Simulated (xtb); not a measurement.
xtb input (GFN1-xTB):

```bash
xtb mol.xyz --gfn 1 --sp --chrg -1 --uhf 1
```
mol.xyz:
```
2

Sb    -0.00000000    -0.00000000    -1.29665455
Sb     0.00000000     0.00000000     1.29665455
```

Output:

```
-----------------------------------------------------------
     |                   =====================                   |
     |                           x T B                           |
     |                   =====================                   |
     |                         S. Grimme                         |
     |          Mulliken Center for Theoretical Chemistry        |
     |                    University of Bonn                     |
      -----------------------------------------------------------

   xtb is free software: you can redistribute it and/or modify it under
   the terms of the GNU Lesser General Public License as published by
   the Free Software Foundation, either version 3 of the License, or
   (at your option) any later version.

   xtb is distributed in the hope that it will be useful,
   but WITHOUT ANY WARRANTY; without even the implied warranty of
   MERCHANTABILITY or FITNESS FOR A PARTICULAR PURPOSE.  See the
   GNU Lesser General Public License for more details.

   Cite this work as:
   * C. Bannwarth, E. Caldeweyher, S. Ehlert, A. Hansen, P. Pracht,
     J. Seibert, S. Spicher, S. Grimme, WIREs Comput. Mol. Sci., 2020, 11,
     e01493. DOI: 10.1002/wcms.1493

   for GFN2-xTB:
   * C. Bannwarth, S. Ehlert and S. Grimme., J. Chem. Theory Comput., 2019,
     15, 1652-1671. DOI: 10.1021/acs.jctc.8b01176
   for GFN1-xTB:
   * S. Grimme, C. Bannwarth, P. Shushkov, J. Chem. Theory Comput., 2017,
     13, 1989-2009. DOI: 10.1021/acs.jctc.7b00118
   for GFN0-xTB:
   * P. Pracht, E. Caldeweyher, S. Ehlert, S. Grimme, ChemRxiv, 2019, preprint.
     DOI: 10.26434/chemrxiv.8326202.v1
   for GFN-FF:
   * S. Spicher and S. Grimme, Angew. Chem. Int. Ed., 2020, 59, 15665-15673.
     DOI: 10.1002/anie.202004239

   for ALPB and GBSA implicit solvation:
   * S. Ehlert, M. Stahn, S. Spicher, S. Grimme, J. Chem. Theory Comput.,
     2021, 17, 4250-4261. DOI: 10.1021/acs.jctc.1c00471

   for ddCOSMO and CPCM-X implicit solvation:
   * M. Stahn, S. Ehlert, S. Grimme, J. Phys. Chem. A,
     2023, XX, XXXX-XXXX. DOI: 10.1021/acs.jpca.3c04382

   for DFT-D4:
   * E. Caldeweyher, C. Bannwarth and S. Grimme, J. Chem. Phys., 2017,
     147, 034112. DOI: 10.1063/1.4993215
   * E. Caldeweyher, S. Ehlert, A. Hansen, H. Neugebauer, S. Spicher,
     C. Bannwarth and S. Grimme, J. Chem. Phys., 2019, 150, 154122.
     DOI: 10.1063/1.5090222
   * E. Caldeweyher, J.-M. Mewes, S. Ehlert and S. Grimme, Phys. Chem. Chem. Phys.
     2020, 22, 8499-8512. DOI: 10.1039/D0CP00502A

   for sTDA-xTB:
   * S. Grimme and C. Bannwarth, J. Chem. Phys., 2016, 145, 054103.
     DOI: 10.1063/1.4959605

   in the mass-spec context:
   * V. Asgeirsson, C. Bauer and S. Grimme, Chem. Sci., 2017, 8, 4879.
     DOI: 10.1039/c7sc00601b
   * J. Koopman and S. Grimme, ACS Omega 2019, 4, 12, 15120-15133.
     DOI: 10.1021/acsomega.9b02011

   for metadynamics refer to:
   * S. Grimme, J. Chem. Theory Comput., 2019, 155, 2847-2862
     DOI: 10.1021/acs.jctc.9b00143

   for SPH calculations refer to:
   * S. Spicher and S. Grimme, J. Chem. Theory Comput., 2021, 17, 1701-1714
     DOI: 10.1021/acs.jctc.0c01306

   for ONIOM refer to:
   * C. Plett, A. Katbashev, S. Ehlert, S. Grimme, M. Bursch,
     Phys. Chem. Chem. Phys., 2023, 25, 17860-17868. DOI: 10.1039/D3CP02178E

   for DIPRO refer to:
   * J. Kohn, N. Gildemeister, S. Grimme, D. Fazzi, A. Hansen,
     J. Chem. Phys., 2023, just accepted.

   for PTB refer to:
   * S. Grimme, M. Mueller, A. Hansen, J. Chem. Phys., 2023, 158, 124111.
     DOI: 10.1063/5.0137838

   with help from (in alphabetical order)
   P. Atkinson, C. Bannwarth, F. Bohle, G. Brandenburg, E. Caldeweyher
   M. Checinski, S. Dohm, S. Ehlert, S. Ehrlich, I. Gerasimov, C. Hölzer
   A. Katbashev, J. Kohn, J. Koopman, C. Lavigne, S. Lehtola, F. März, M. Müller,
   F. Musil, H. Neugebauer, J. Pisarek, C. Plett, P. Pracht, F. Pultar,
   J. Seibert, P. Shushkov, S. Spicher, M. Stahn, M. Steiner, T. Strunk,
   J. Stückrath, T. Rose, and J. Unsleber

   ID    Z sym.   atoms
    1   51 Sb     1, 2

           -------------------------------------------------
          |                Calculation Setup                |
           -------------------------------------------------

           -------------------------------------------------
          |                 G F N 1 - x T B                 |
           -------------------------------------------------

        Reference                      10.1021/acs.jctc.7b00118
      * Hamiltonian:
        H0-scaling (s, p, d)           1.850000    2.250000    2.000000
        zeta-weighting                 0.000000
      * Dispersion:
        s8                             2.400000
        a1                             0.630000
        a2                             5.000000
        s9                             0.000000
      * Repulsion:
        kExp                           1.500000
        rExp                           1.000000
      * Coulomb:
        alpha                          2.000000
        third order                    atomic
        anisotropic                    false
      * Halogen bond correction:
        rad-scale                      1.300000
        damping                        0.440000

          ...................................................
          :                      SETUP                      :
          :.................................................:
          :  # basis functions                  20          :
          :  # atomic orbitals                  18          :
          :  # shells                            6          :
          :  # electrons                        11          :
          :  # halogen bonds                     0          :
          :  max. iterations                   250          :
          :  Hamiltonian                  GFN1-xTB          :
          :  restarted?                      false          :
          :  GBSA solvation                  false          :
          :  PC potential                    false          :
          :  electronic temp.          300.0000000     K    :
          :  accuracy                    1.0000000          :
          :  -> integral cutoff          0.2500000E+02      :
          :  -> integral neglect         0.1000000E-07      :
          :  -> SCF convergence          0.1000000E-05 Eh   :
          :  -> wf. convergence          0.2000000E-04 e    :
          :  Broyden damping             0.4000000          :
          :  net charge                         -1          :
          :  unpaired electrons                  1          :
          ...................................................

 iter      E             dE          RMSdq      gap      omega  full diag
   1     -5.0579872 -0.505799E+01  0.345E+00    0.00       0.0  T
   2     -5.0579905 -0.331344E-05  0.205E+00    0.00       1.0  T
   3     -5.0579923 -0.182810E-05  0.837E-03    0.00       8.5  T
   4     -5.0579923 -0.417000E-11  0.468E-03    0.00      15.1  T
   5     -5.0579923 -0.157918E-11  0.729E-09    0.00  100000.0  T
   6     -5.0579923 -0.266454E-14  0.555E-10    0.00  100000.0  T

   *** convergence criteria satisfied after 6 iterations ***

         #    Occupation            Energy/Eh            Energy/eV
      -------------------------------------------------------------
         1        2.0000           -0.4245135             -11.5516
         2        2.0000           -0.3863544             -10.5132
         3        2.0000            0.0056925               0.1549
         4        2.0000            0.0256960               0.6992
         5        2.0000            0.0256960               0.6992
         6        0.5000            0.0798749               2.1735 (HOMO)
         7        0.5000            0.0798749               2.1735 (LUMO)
         8                          0.2136635               5.8141
         9                          0.2136635               5.8141
        10                          0.2239283               6.0934
        11                          0.2981325               8.1126
       ...                                ...                  ...
        18                          0.7256761              19.7467
      -------------------------------------------------------------
                  HL-Gap            0.0000000 Eh            0.0000 eV
             Fermi-level            0.0663302 Eh            1.8049 eV

 SCC (total)                   0 d,  0 h,  0 min,  0.004 sec
 SCC setup                      ...        0 min,  0.000 sec (  4.524%)
 Dispersion                     ...        0 min,  0.000 sec (  1.629%)
 classical contributions        ...        0 min,  0.000 sec (  1.069%)
 integral evaluation            ...        0 min,  0.001 sec ( 20.796%)
 iterations                     ...        0 min,  0.002 sec ( 36.062%)
 molecular gradient             ...        0 min,  0.001 sec ( 28.265%)
 printout                       ...        0 min,  0.000 sec (  7.147%)

         :::::::::::::::::::::::::::::::::::::::::::::::::::::
         ::                     SUMMARY                     ::
         :::::::::::::::::::::::::::::::::::::::::::::::::::::
         :: total energy              -5.046257603111 Eh    ::
         :: gradient norm              0.014193729953 Eh/a0 ::
         :: HOMO-LUMO gap              0.000000000000 eV    ::
         ::.................................................::
         :: SCC energy                -5.057992338951 Eh    ::
         :: -> electrostatic           0.165312174820 Eh    ::
         :: repulsion energy           0.012326135038 Eh    ::
         :: dispersion energy         -0.000591399199 Eh    ::
         :: halogen bond corr.         0.000000000000 Eh    ::
         :: add. restraining           0.000000000000 Eh    ::
         :: total charge              -1.000000000000 e     ::
         :::::::::::::::::::::::::::::::::::::::::::::::::::::

           -------------------------------------------------
          |                Property Printout                |
           -------------------------------------------------

    * Orbital Energies and Occupations

         #    Occupation            Energy/Eh            Energy/eV
      -------------------------------------------------------------
         1        2.0000           -0.4245135             -11.5516
         2        2.0000           -0.3863544             -10.5132
         3        2.0000            0.0056925               0.1549
         4        2.0000            0.0256960               0.6992
         5        2.0000            0.0256960               0.6992
         6        0.5000            0.0798749               2.1735 (HOMO)
         7        0.5000            0.0798749               2.1735 (LUMO)
         8                          0.2136635               5.8141
         9                          0.2136635               5.8141
        10                          0.2239283               6.0934
        11                          0.2981325               8.1126
        12                          0.2981325               8.1126
        13                          0.3563283               9.6962
        14                          0.3563283               9.6962
        15                          0.4832609              13.1502
        16                          0.5021935              13.6654
        17                          0.5021935              13.6654
        18                          0.7256761              19.7467
      -------------------------------------------------------------
                  HL-Gap            0.0000000 Eh            0.0000 eV
             Fermi-level            0.0663302 Eh            1.8049 eV

  Mulliken/CM5 charges         n(s)   n(p)   n(d)
     1Sb   -0.50000 -0.50000   1.980  3.261  0.258
     2Sb   -0.50000 -0.50000   1.980  3.261  0.258
Note: The following floating-point exceptions are signalling: IEEE_DENORMAL
normal termination of xtb

Wiberg/Mayer (AO) data.
largest (>0.10) Wiberg bond orders for each atom

 ---------------------------------------------------------------------------
     #   Z sym  total        # sym  WBO       # sym  WBO       # sym  WBO
 ---------------------------------------------------------------------------
     1  51 Sb   2.724 --     2 Sb   2.724
     2  51 Sb   2.724 --     1 Sb   2.724
 ---------------------------------------------------------------------------

Topologies differ in total number of bonds
Writing topology from bond orders to xtbtopo.mol

 dipole moment from electron density (au)
     X       Y       Z
  -0.0000   0.0000  -0.0000  total (Debye):    0.000

           -------------------------------------------------
          | TOTAL ENERGY               -5.046257603111 Eh   |
          | GRADIENT NORM               0.014193729953 Eh/α |
          | HOMO-LUMO GAP               0.000000000000 eV   |
           -------------------------------------------------

------------------------------------------------------------------------
------------------------------------------------------------------------
 total:
 SCF:
```
